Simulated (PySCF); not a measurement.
Positional isomers: norbornane formyl+boryl. Gas-phase values, no solvent. One relaxed conformer stands for each flexible species; it need not be the lowest. Strings in code marks are SMILES.

The HOMO from two functionals at the same geometries (PBE0-D4/def2-SVP), both in PySCF: PBE-D3(BJ)/def2-TZVP and PBE0-D4/def2-TZVP. 

```json
[
 {"species": "`B[C@]1([C@H]2CC[C@@H]1CC2)C=O`", "PBE0-D4/def2-TZVP (eV)": "-7.23"},
 {"species": "`C1[C@@H]2C[C@](C=O)(B)[C@H]1CC2`", "PBE0-D4/def2-TZVP (eV)": "-7.23"},
 {"species": "`[C@H]12CC[C@@](B)(C[C@@H]2C=O)C1`", "PBE0-D4/def2-TZVP (eV)": "-7.43"},
 {"species": "`C1[C@]2(CC[C@](B)(C2)C1)C=O`", "PBE0-D4/def2-TZVP (eV)": "-7.35"},
 {"species": "`B[C@@]12CC[C@@H](C[C@@H]1C=O)C2`", "PBE0-D4/def2-TZVP (eV)": "-7.37"},
 {"species": "`B[C@@H]1[C@@H]2CC[C@@H](C2)[C@@H]1C=O`", "PBE0-D4/def2-TZVP (eV)": "-7.27"},
 {"species": "`B[C@@H]1[C@H]2CC[C@]1(C=O)CC2`", "PBE0-D4/def2-TZVP (eV)": "-7.27"},
 {"species": "`C1[C@H]([C@H]2C[C@]1(C=O)CC2)B`", "PBE0-D4/def2-TZVP (eV)": "-7.30"},
 {"species": "`B[C@@H]1C[C@H]2C[C@@H]1C[C@@H]2C=O`", "PBE0-D4/def2-TZVP (eV)": "-7.38"},
 {"species": "`B[C@@H]1C[C@H]2CC[C@@H]1[C@H]2C=O`", "PBE0-D4/def2-TZVP (eV)": "-7.67"}
]
```

### Question
What does PBE-D3(BJ)/def2-TZVP give for each?

### Answer

- `B[C@]1([C@H]2CC[C@@H]1CC2)C=O`: -5.72
- `C1[C@@H]2C[C@](C=O)(B)[C@H]1CC2`: -5.71
- `[C@H]12CC[C@@](B)(C[C@@H]2C=O)C1`: -5.92
- `C1[C@]2(CC[C@](B)(C2)C1)C=O`: -5.81
- `B[C@@]12CC[C@@H](C[C@@H]1C=O)C2`: -5.85
- `B[C@@H]1[C@@H]2CC[C@@H](C2)[C@@H]1C=O`: -5.77
- `B[C@@H]1[C@H]2CC[C@]1(C=O)CC2`: -5.70
- `C1[C@H]([C@H]2C[C@]1(C=O)CC2)B`: -5.74
- `B[C@@H]1C[C@H]2C[C@@H]1C[C@@H]2C=O`: -5.84
- `B[C@@H]1C[C@H]2CC[C@@H]1[C@H]2C=O`: -6.27
Over these rows, drawn at random from the members with no instability flagged (it was tested for open shells, ions and some series alone), PBE minus PBE0-D4: mean +1.52 eV, from +1.41 eV to +1.57 eV.
